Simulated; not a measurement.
`N[SiH2][AlH][S][SiH3]` + `N[SiH](N)Cl` → `N[SiH2]N[SiH](N)Cl` + `[AlH2][S][SiH3]`  (cleavage of the Si–Al bond)

Program: an electronic-structure code. Geometries: PBE0-D4/def2-TZVP. ΔE: electronic, gas phase. CBS: MP2 limit from def2 TZ/QZ plus the TZ coupled-cluster correction, frozen cores. DFT in def2-TZVPP. Each species was taken in one conformer, which may not be the lowest. Close contacts that the SMILES don't draw, and that count in the energies: H···Al 2.00 Å in `N[SiH2][AlH][S][SiH3]`.

`N[SiH2][AlH][S][SiH3]`:

Cartesian coordinates in Å:
```
N 1.150 -1.526 -0.487
Si -0.101 -1.736 0.693
Al -0.721 0.563 1.246
S 0.993 1.976 0.795
Si -0.158 2.006 -0.951
H 1.554 -2.324 -0.952
H 1.849 -0.821 -0.308
H 0.283 -2.542 1.899
H -1.204 -2.507 0.048
H -1.959 1.163 2.031
H 0.472 1.449 -2.168
H -1.303 1.017 -0.610
H -0.854 3.282 -1.236
```

`N[SiH](N)Cl`:

```xyz
9

N    -0.070    0.194   -1.435
Si   -0.311   -0.390    0.142
N     0.840    0.344    1.150
Cl   -2.300    0.042    0.532
H    -0.821    0.213   -2.104
H     0.838    0.156   -1.869
H    -0.193   -1.846    0.389
H     1.061   -0.059    2.046
H     0.957    1.345    1.149
```

`N[SiH2]N[SiH](N)Cl`:

```xyz
14

N     1.970   -0.148    0.114
Si    0.893   -0.417   -1.209
N    -0.683   -0.798   -0.625
Si   -1.653    0.117    0.447
N    -0.665    1.350    1.051
Cl   -2.417   -1.218    1.847
H     2.217   -0.920    0.714
H     2.770    0.446   -0.044
H     1.252   -1.569   -2.084
H     0.952    0.841   -1.994
H    -1.033   -1.710   -0.880
H    -2.868    0.722   -0.139
H    -1.038    2.152    1.528
H     0.300    1.153    1.275
```

`[AlH2][S][SiH3]`:

Cartesian coordinates in Å:
```
Al -1.289 -0.875 -1.001
S -1.103 0.978 0.132
Si 0.922 0.748 0.787
H -0.038 -1.841 -1.069
H -2.674 -1.156 -1.702
H 1.245 1.947 1.598
H 1.854 0.668 -0.366
H 1.083 -0.469 1.621
```

```json
{"species": "`N[SiH2][AlH][S][SiH3]`", "PBE0-D4 energy (Eh)": "-1278.76174"}
{"species": "`N[SiH](N)Cl`", "PBE0-D4 energy (Eh)": "-862.01001"}
{"species": "`N[SiH2]N[SiH](N)Cl`", "PBE0-D4 energy (Eh)": "-1207.97447"}
{"species": "`[AlH2][S][SiH3]`", "PBE0-D4 energy (Eh)": "-932.81972"}
```

(1) Work out ΔE.

Largest T1 diagnostic among the species: 0.012.

## Answers

(1) ΔE = (-1207.97447) + (-932.81972) − (-1278.76174) − (-862.01001) = -0.02244 Eh = -58.9 kJ/mol. CCSD(T)/CBS gives -78.2 kJ/mol.

From PBE to PBE0 (25 % exact exchange), in def2-TZVPP and without D4, ΔE moves by −7.1 kJ/mol. In def2-TZVPP, CCSD(T) changes the Hartree–Fock value by +28.9 kJ/mol (the triples alone add +3.8 kJ/mol) and MP2 changes it by +23.2 kJ/mol.

Wall-clock times of runs on species here (8 to 14 atoms): PBE0-D4/def2-TZVPP single point (4 runs), 2.4 to 5.5 s each on 2 to 4 threads, plus one NVIDIA H100 GPU for one of the runs; PBE0-D4/def2-TZVP relaxation (4 runs), 32 to 43 s each on 2 to 4 threads, plus one NVIDIA H100 GPU for one of the runs; CCSD(T)/def2-TZVPP single point (4 runs), 12 s to 3.1 min each on 2 to 4 threads, plus one NVIDIA H100 GPU for one of the runs; PBE0-D4/def2-TZVP vibrational analysis (2 runs), 71 s to 2.4 min each on 2 threads. They ran on various AMD EPYC and Intel Xeon processors (where recorded). Some hosts and some GPUs were shared, and the program was a development build.
